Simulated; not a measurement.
Isolated molecules relaxed with PBE0-D4/def2-TZVP; ΔE leaves out vibrations. CBS: MP2 limit from def2 TZ/QZ plus the TZ coupled-cluster correction, frozen cores. Functionals use def2-TZVPP. B3LYP here is the variant with VWN-RPA as its local correlation; programs differ in this. One conformer a species, not always the lowest.

Reaction (redistribution): `C[SiH2][SiH2][AlH2]` + `BCOC(F)F` → `BCO[SiH2][AlH2]` + `C[SiH2]C(F)F`

Question: Is it downhill or uphill in electronic energy at CCSD(T)/CBS, and by how much? (An estimate is asked.)

Answer: the program gave: Downhill: ΔE = -10.7 kcal/mol.

Question: What do these levels give: B2PLYP, PBE, B3LYP, CCSD/def2-TZVPP, CCSD(T)/def2-TZVPP, MP2/def2-QZVPP? (Estimate.)

Answer: the program gave: B2PLYP -11.5, PBE -6.5, B3LYP -11.6, CCSD/def2-TZVPP -9.7, CCSD(T)/def2-TZVPP -9.0, MP2/def2-QZVPP -11.8 kcal/mol.

Largest T1 diagnostic among the species: 0.012.

In def2-TZVPP, CCSD(T) changes the Hartree–Fock value by +2.9 kcal/mol (the triples alone add +0.7 kcal/mol) and MP2 changes it by +1.3 kcal/mol.

Wall times of runs on species here (11 to 13 atoms): PBE0-D4/def2-TZVPP single point (4 runs), 2.1 to 4.1 s each; CCSD(T)/def2-TZVPP single point (4 runs), 82 s to 3.8 min each. They ran on 4 threads of various Arm Neoverse and Intel Xeon processors. The hosts were shared, so the times are rough. The program was a development build.
